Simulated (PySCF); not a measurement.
## Energy of At (astatine, neutral) between two integer charges

The 6p beta orbital of [Xe] 4f14 5d10 6s2 6p5 is emptied in steps (occupation f), with all orbitals relaxed, ending at [Xe] 4f14 5d10 6s2 6p4. All numbers are calculated (PySCF 2.14, a scalar-relativistic core potential, in def2-SVP with the def2 core potential (60 electrons) (4s4p2d, 26 functions)). The exact energy is a straight line in f; departures are measured from the line between the end points of the same method.

```csv
f,UHF (eV),LDA (eV),PBE (eV),PBE0 (eV),r2SCAN (eV),LC-wPBE (eV),BHandHLYP (eV),wB97X (eV),BLYP (eV),MN15 (eV)
1,0.000,0.000,0.000,0.000,0.000,0.000,0.000,0.000,0.000,0.000
0.75,0.116,-0.733,-0.707,-0.503,-0.645,-0.017,-0.325,-0.122,-0.730,-0.392
0.5,0.151,-0.979,-0.943,-0.668,-0.846,-0.020,-0.436,-0.177,-0.975,-0.518
0.25,0.111,-0.735,-0.707,-0.499,-0.624,-0.012,-0.330,-0.146,-0.733,-0.381
0,0.000,0.000,0.000,0.000,0.000,0.000,0.000,0.000,0.000,0.000
```

| method | E(f=0) − E(f=1) (eV) | −ε at f=1 (eV) | −ε at f=0.5 (eV) |
| --- | --- | --- | --- |
| UHF | 9.025 | 9.656 | 9.012 |
| LDA | 10.270 | 6.365 | 10.266 |
| PBE | 9.950 | 6.176 | 9.952 |
| PBE0 | 9.983 | 7.295 | 9.992 |
| r2SCAN | 9.967 | 6.483 | 10.026 |
| LC-wPBE | 9.982 | 9.878 | 9.997 |
| BHandHLYP | 9.958 | 8.230 | 9.946 |
| wB97X | 10.098 | 9.489 | 10.033 |
| BLYP | 9.892 | 6.009 | 9.884 |
| MN15 | 9.891 | 7.784 | 9.917 |

Orbital energy along the path (eV):

```csv
f,UHF,LDA,PBE,PBE0,r2SCAN,LC-wPBE,BHandHLYP,wB97X,BLYP,MN15
1,-9.656,-6.365,-6.176,-7.295,-6.483,-9.878,-8.230,-9.489,-6.009,-7.784
0.75,-9.323,-8.310,-8.064,-8.648,-8.286,-9.945,-9.084,-9.736,-7.940,-8.856
0.5,-9.012,-10.266,-9.952,-9.992,-10.026,-9.997,-9.946,-10.033,-9.884,-9.917
0.25,-8.720,-12.228,-11.836,-11.321,-11.667,-10.026,-10.824,-10.429,-11.841,-10.950
0,-8.448,-14.188,-13.716,-12.636,-13.240,-10.029,-11.741,-10.900,-13.807,-11.837
```

Reference removal energy between the ground levels: 9.318 eV (measured; NIST Atomic Spectra Database, ionization energies). The calculation has no spin-orbit coupling. UHF lacks correlation.
